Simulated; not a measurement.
The gradient vanishes at this geometry of C2H7NSi (drawn as [H]/N=C\[SiH2]C).

```xyz
11

H      2.6159     0.3375     0.1796
N      2.4185    -0.0884    -0.7301
C      1.2184    -0.5022    -0.7858
Si    -0.0773    -0.3660     0.5881
C     -1.5706     0.6086     0.0246
H      0.9291    -0.9754    -1.7345
H     -0.4930    -1.7373     0.9962
H      0.6054     0.2971     1.7350
H     -1.2889     1.6229    -0.2656
H     -2.0470     0.1280    -0.8332
H     -2.3106     0.6752     0.8256
```
Charge 0, spin multiplicity 1.

Q: A frequency calculation with PBE0/def2-TZVP, restricted follows. What does it show?

A: Minimum. Modes (cm⁻¹): 74, 151, 184, 298, 487, 570, 623, 710, 764, 794, 883, 900, 939, 1179, 1223, 1278, 1415, 1450, 1450, 1677, 2204, 2210, 3024, 3054, 3138, 3142, 3414.
